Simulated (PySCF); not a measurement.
How methods differ on the ionisation energy of Po⁶⁹⁺

Po⁶⁹⁺ [Ne] 3s2 3p3 (4S) → Po⁷⁰⁺ [Ne] 3s2 3p2 (3P), as a difference of total energies. Calculation: PySCF 2.14, in an even-tempered Gaussian basis (16 s from 22 bohr⁻², ratio 2.5; 10 p from 29 bohr⁻², ratio 2.5; 4 d from 110 bohr⁻², ratio 2.7; 4 f from 160 bohr⁻², ratio 2.7); the non-relativistic Hamiltonian (point nucleus). Correlated levels: outer shells: 1s2 frozen; virtual orbitals above 40 to 60 times the deepest correlated orbital energy dropped. The calculations carry no spin-orbit coupling.

```tsv
method	ionisation energy (eV)
UHF	8084.0
LDA	8083.9
PBE	8085.0
PBE0	8085.1
r2SCAN	8086.0
TPSSh	8085.0
BHandHLYP	8085.4
MP2 (outer shells)	8083.7
SCS-MP2 (outer shells)	8083.4
```

Spin-orbit coupling is strong in these open shells (close to jj coupling). The scalar numbers leave it out and a first-order estimate fails, so it can dominate the gap to the real levels.

The ground level that NIST lists for one species does not belong to the high-spin term computed here, so part of any gap is the choice of state.

The gap to the reference is mostly relativistic.

For comparison: 8240 ± 50 eV (theoretical estimate listed by NIST; NIST Atomic Spectra Database, ionization energies).
